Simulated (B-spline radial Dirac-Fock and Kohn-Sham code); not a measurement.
# Electron momentum distribution of Bk¹⁵⁺: Compton profiles

System: the Bk¹⁵⁺ ion, configuration [Xe] 4f14 5d10 5f2 6s2.

Level of theory: the impulse approximation on Dirac-Fock orbitals of the configuration average with a finite nucleus; a B-spline atomic structure program. pz is in atomic units of momentum; subshell profiles are per electron, for a selection of subshells; open shells are spread over both j values by their weights.

```
 pz   J total   J 2p3/2   J 4f5/2   J 5d5/2   J 6s1/2
  0     5.961    0.0143    0.0425     0.124     0.373
0.2     5.932    0.0143    0.0425     0.124     0.361
0.3     5.897    0.0143    0.0425     0.124     0.346
0.4     5.850    0.0143    0.0425     0.124     0.327
0.5     5.792    0.0143    0.0425     0.124     0.304
0.6     5.727    0.0143    0.0425     0.124     0.277
0.8     5.580    0.0143    0.0425     0.124     0.221
  1     5.426    0.0143    0.0425     0.123     0.167
1.2     5.276    0.0143    0.0425     0.123     0.122
1.4     5.135    0.0143    0.0425     0.122    0.0883
1.6     5.003    0.0143    0.0425     0.121    0.0670
1.8     4.874    0.0143    0.0425     0.119    0.0559
  2     4.742    0.0143    0.0425     0.116    0.0516
2.5     4.364    0.0143    0.0425     0.103    0.0503
  3     3.914    0.0143    0.0425    0.0852    0.0428
  4     3.031    0.0143    0.0422    0.0453    0.0166
  5     2.440    0.0143    0.0413    0.0188   0.00774
  7     1.820    0.0143    0.0368   0.00636   0.00582
 10     1.167    0.0141    0.0248   0.00484   0.00114
 15    0.5827    0.0132   0.00883  0.000791  0.000690
 20    0.3361    0.0117   0.00266  0.000463  0.000159
 30    0.1378   0.00778  0.000249  0.000257  8.17e-05
 40   0.06707   0.00439  2.99e-05  7.64e-05  3.12e-05
 60   0.02226   0.00118    < 1e-6  6.41e-06  3.09e-06
100  0.005450  0.000102    < 1e-6    < 1e-6  2.08e-06
```

J(0) = 5.961. The 6s1/2 subshell gives the largest part, 13 %.

Mean momentum ⟨p⟩ by subshell (a.u.): 1s1/2 124, 2s1/2 43.9, 2p1/2 56.7, 2p3/2 44.0, 3s1/2 21.5, 3p1/2 25.6, 3p3/2 21.8, 3d3/2 26.2, 3d5/2 25.1, 4s1/2 11.6, 4p1/2 13.1, 4p3/2 11.5, 4d3/2 13.0, 4d5/2 12.5, 4f5/2 13.8, 4f7/2 13.6, 5s1/2 6.02, 5p1/2 6.49, 5p3/2 5.81, 5d3/2 6.11, 5d5/2 5.91, 5f5/2 5.66, 5f7/2 5.59, 6s1/2 3.37.

Values without a named source are computed, but for edge energies of neutral atoms, which are taken from tables.
